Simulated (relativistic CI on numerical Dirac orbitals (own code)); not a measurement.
Ions with 57 electrons, Ir20+ to Cm39+

Method of calculation: Dirac-Coulomb-Breit CI, KLI orbitals optimised for each configuration, model QED (radiative potential, 1s self-energy scaled to tabulated hydrogen-like ionisation energies), unscaled Slater integrals (own radial code, finite nucleus).

Configuration list (outside the closed core [Ar] 3d10 4p6 4d10): 4s2 4f9 5s2, 4s2 4f11, 4s2 4f3 5s2 5p6, 4s2 4f10 5s, 4s2 4f10 6s, 4s 4f11 5s, 4s 4f12. The list is cut by size and lacks configurations that can hold low levels.

Energies above each ion's lowest level, in eV. Levels are followed by their leading LS label, which can pass from one level to another where the coupling changes.

| Ion | 4s2 4f11 4I°_15/2 | 4s2 4f11 4I°_13/2 | 4s2 4f11 2G°_9/2 | 4s2 4f11 4S°_3/2 | 4s2 4f11 4F°_7/2 | 4s2 4f11 2K°_15/2 | 4s2 4f11 2H°_11/2 |
| --- | --- | --- | --- | --- | --- | --- | --- |
| Ir20+ | 0 | 2.7735 | 3.4152 | 5.2125 | 6.6497 | 7.8127 | 15.456 |
| Pt21+ | 0 | 3.0911 | 3.5208 | 5.3948 | 7.0931 | 8.2661 | 3.6944 |
| Au22+ | 0 | 3.4329 | 3.6206 | 5.5723 | 7.5583 | 8.7397 | 3.9082 |
| Hg23+ | 0 | 3.8003 | 3.7159 | 8.6423 | 8.0464 | 9.235 | 4.1141 |
| Tl24+ | 0 | 4.1943 | 3.8075 | 9.1813 | 8.5583 | 9.7536 | 4.3125 |
| Pb25+ | 0 | 4.6163 | 3.8961 | 9.7475 | 9.0948 | 10.297 | 4.504 |
| Bi26+ | 0 | 5.0675 | 3.9822 | 10.342 | 9.6564 | 10.867 | 4.6893 |
| At28+ | 0 | 6.0626 | 4.1483 | 11.623 | 10.853 | 12.09 | 5.0435 |
| Rn29+ | 0 | 6.6092 | 4.229 | 12.312 | 11.482 | 12.748 | 5.2136 |
| Fr30+ | 0 | 7.19 | 4.3085 | 13.036 | 12.123 | 13.437 | 5.3798 |
| Ra31+ | 0 | 7.8066 | 4.387 | 13.794 | 12.758 | 14.161 | 5.5425 |
| Ac32+ | 0 | 8.4602 | 4.4648 | 14.59 | 13.361 | 14.919 | 5.7021 |
| Th33+ | 0 | 9.1523 | 4.5419 | 15.424 | 13.914 | 15.714 | 5.8589 |
| Pa34+ | 0 | 9.8841 | 4.6185 | 16.297 | 14.418 | 16.548 | 6.0134 |
| Cm39+ | 0 | 14.189 | 4.9997 | 21.313 | 20.523 | 21.341 | 6.7587 |

The lowest level keeps the configuration 4s2 4f11 and J = 15/2 throughout.

Between Z = 89 and 96 the energy of 4s2 4f11 4I°_13/2 follows a local power law Z^6.8. For orientation: electrostatic splittings inside a shell grow about linearly with the screened charge, excitations that change n as its square, and fine structure as its fourth power; written in Z itself the exponents are larger, since the screened charge grows faster in proportion.

Timing: 15 timed runs behind this took 0.81 to 0.89 s of wall time each (median 0.85 s), on one thread of Arm Neoverse N1. The hosts were shared with other jobs.
